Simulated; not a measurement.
Species: Bh V. Configuration: [Rn] 5f14 6d3 (the NIST ground configuration).

All-electron calculation, scalar-relativistic Kohn-Sham, SCAN, spin-polarised, spherical densities, finite nucleus; open shells are filled with parallel spins first (spin-orbit coupling, left out, can overturn this in heavy ions); meta-GGA in the generalised Kohn-Sham scheme; Fermi nuclear charge, rms radius 5.97 fm (estimated from 0.836 A^(1/3) + 0.57 fm). Program: a radial shooting solver on a logarithmic mesh with Libxc functionals.

Energy parts (eV):
| part | energy |
|---|---|
| total | -1128801.31 |
| kinetic | 1439827.66 |
| electron-nucleus | -2955507.14 |
| Hartree | 403888.36 |
| exchange-correlation | -17010.19 |

Orbitals (lengths in bohr, moments of r in powers of bohr; <r^-3> diverges for s and p1/2; r(90%) holds 90 % of the orbital's charge):
| orbital | occ. | eigenvalue (eV) | <1/r> | <r^-3> | <r> | r(90%) |
|---|---|---|---|---|---|---|
| 1s up | 1 | -170072.4 | 166.9 | - | 0.01069 | 0.0202 |
| 1s down | 1 | -170072.4 | 166.9 | - | 0.01069 | 0.0202 |
| 2s up | 1 | -33936.10 | 39.45 | - | 0.04481 | 0.0707 |
| 2s down | 1 | -33936.04 | 39.45 | - | 0.04481 | 0.0707 |
| 2p up | 3 | -26305.10 | 29.47 | 93320 | 0.04411 | 0.0725 |
| 2p down | 3 | -26305.03 | 29.47 | 93320 | 0.04411 | 0.0725 |
| 3s up | 1 | -9021.071 | 14.22 | - | 0.1164 | 0.172 |
| 3s down | 1 | -9021.049 | 14.22 | - | 0.1164 | 0.172 |
| 3p up | 3 | -6964.788 | 11.51 | 24100 | 0.1246 | 0.187 |
| 3p down | 3 | -6964.758 | 11.51 | 24100 | 0.1246 | 0.187 |
| 3d up | 5 | -5587.269 | 10.43 | 2255 | 0.1146 | 0.177 |
| 3d down | 5 | -5587.210 | 10.43 | 2255 | 0.1146 | 0.177 |
| 4s up | 1 | -2543.385 | 6.223 | - | 0.2489 | 0.355 |
| 4s down | 1 | -2543.284 | 6.223 | - | 0.2489 | 0.355 |
| 4p up | 3 | -1875.358 | 5.198 | 6848 | 0.2754 | 0.397 |
| 4p down | 3 | -1875.285 | 5.198 | 6848 | 0.2754 | 0.397 |
| 4d up | 5 | -1348.085 | 4.664 | 601.3 | 0.2846 | 0.419 |
| 4d down | 5 | -1347.994 | 4.664 | 601.3 | 0.2845 | 0.419 |
| 4f up | 7 | -841.1516 | 4.311 | 140.2 | 0.2721 | 0.415 |
| 4f down | 7 | -841.0568 | 4.312 | 140.2 | 0.2721 | 0.415 |
| 5s up | 1 | -656.1396 | 2.912 | - | 0.4975 | 0.699 |
| 5s down | 1 | -655.8265 | 2.912 | - | 0.4976 | 0.699 |
| 5p up | 3 | -438.2015 | 2.431 | 1863 | 0.5690 | 0.805 |
| 5p down | 3 | -437.9864 | 2.431 | 1861 | 0.5691 | 0.805 |
| 5d up | 5 | -250.4377 | 2.067 | 142.5 | 0.6475 | 0.935 |
| 5d down | 5 | -250.2648 | 2.067 | 142.4 | 0.6472 | 0.934 |
| 6s up | 1 | -139.0638 | 1.272 | - | 1.057 | 1.49 |
| 6s down | 1 | -137.9530 | 1.280 | - | 1.052 | 1.49 |
| 6p up | 3 | -85.8258 | 0.9804 | 316.0 | 1.320 | 1.88 |
| 6p down | 3 | -84.0202 | 0.9891 | 323.4 | 1.309 | 1.86 |
| 5f up | 7 | -78.5940 | 1.579 | 21.65 | 0.8279 | 1.27 |
| 5f down | 7 | -78.1207 | 1.586 | 21.85 | 0.8225 | 1.26 |
| 6d up | 3 | -43.5708 | 0.6955 | 14.89 | 1.807 | 2.63 |

The highest occupied level is 6d up at -43.571 eV. Summed over all electrons, <r^2> = 46.89 bohr^2, which gives a Langevin (diamagnetic) susceptibility term of -37.1 x 10^-6 cm^3/mol. The electron density at the nucleus is 2.565e+07 e/bohr^3 (large components only). The spin density at the nucleus is -104.8 e/bohr^3 (1s -1.2, 2s -2.0, 3s 0.9, 4s 10.3, 5s 5.0, 6s -117.8). For comparison, the ionisation energy in NIST's Atomic Spectra Database is 49.0 eV (semi-empirical). In exact Kohn-Sham theory the highest level is minus the ionisation energy, but local and semilocal functionals leave it too shallow, through self-interaction and a potential that decays too fast; potentials with the right tail come closer. The density falls to 0.001 e/bohr^3 at r = 3.38 bohr.

Empty levels of this run are not shown, since the potential may be unsettled where no density lies.

The calculation behind this took 0.33 s on one thread (processor not recorded).
